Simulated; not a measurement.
Calculated with an electronic-structure code (gas phase, PBE0-D4/def2-TZVP geometries, no zero-point term in ΔE). CBS: MP2 limit from def2 TZ/QZ plus the TZ coupled-cluster correction, frozen cores. This one scheme is used for every species. Functionals use def2-TZVPP. B3LYP here is the variant with VWN-RPA as its local correlation; programs differ in this. One conformer a species, not always the lowest.

`OB[CH2][AlH2]` + `N=CO` → `O/C=N/[CH2][AlH2]` + `BO`  (substitution at a C–B bond)

```
             level  ΔE (kcal/mol)  difference from CCSD(T)/CBS
            PBE-D4           26.3                         -0.5
           PBE0-D4           27.0                          0.2
          B3LYP-D4           25.4                         -1.4
           ωB97X-V           26.1                         -0.7
            B2PLYP           26.1                         -0.7
             B3LYP           25.7                         -1.1
    MP2/def2-TZVPP           27.0                          0.2
SCS-MP2/def2-TZVPP           25.8                         -1.0
CCSD(T)/def2-TZVPP           26.6                         -0.2
    MP2/def2-QZVPP           27.1                          0.3
       CCSD(T)/CBS           26.8                            0
```

Largest T1 diagnostic among the species: 0.014.

From PBE to PBE0 (25 % exact exchange), in def2-TZVPP and without D4, ΔE moves by +0.8 kcal/mol.

CCSD(T)/CBS has its own doubt, a few kJ/mol and more with outer-core shells, so smaller differences from it don't rank the levels.

Wall-clock times of runs on species here (5 to 11 atoms): PBE-D4/def2-TZVPP single point (4 runs), 0.75 to 3.5 s each on 2 to 4 threads; CCSD(T)/def2-QZVPP single point (2 runs), 37 s to 9.2 min each on 2 threads. They ran on Arm Neoverse V1 or Arm Neoverse V2 (where recorded). Some hosts were shared, so the times are rough. The program was a development build.
